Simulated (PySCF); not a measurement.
[PySCF: structure optimised with GFN2-xTB; σ from GIAO-PBE0/pcSseg-1; gas phase; rapidly exchanging positions averaged; relativity neglected; single conformer]

Shifts are taken against calculated references (same method and geometry level): 1H and 13C against TMS. Shifts are as computed. Against solution values, carbons near 30 ppm lie about +3 ppm off and those near 130 ppm about +5 ppm. Of 1211 compounds with measured shifts, 218 miss one by over three times the rms of a fit or turn the order of signals round; such compounds aren't used in these exercises.

(1) Order these molecules by the shift of their most deshielded carbon, lowest δ first.
A. CP(C)(=O)P
B. C=CCC
C. COC(=O)c1oc(C)c(C)p1
D. C=C/C(C=C(F)F)=C\CC

(2) How many 13C and 1H signals does each give (equivalence by symmetry and fast rotation, but not about amide C–N or C=N bonds)? `CP(C)(=O)P`, `C=CCC`, `C=C/C(C=C(F)F)=C\CC`, `COC(=O)c1oc(C)c(C)p1`

## Answers

(1) A (27.8 ppm, methyl carbon bonded to P), B (150.2 ppm, alkene CH), D (168.6 ppm, fully substituted alkene carbon), C (185.9 ppm, substituted aromatic carbon next to the ring oxygen).

(2) CP(C)(=O)P: 1 C, 2 H; C=CCC: 4 C, 5 H; C=C/C(C=C(F)F)=C\CC: 8 C, 7 H; COC(=O)c1oc(C)c(C)p1: 7 C, 3 H.

Cost: 4 timed runs behind this (PBE0/pcSseg-1 NMR shielding; inputs of 12 to 20 atoms) took 5.3 to 83 s of wall time each, on one thread of AMD EPYC 9R45 or Arm Neoverse V2 (where recorded). Some hosts were shared with other jobs, which can slow a run.
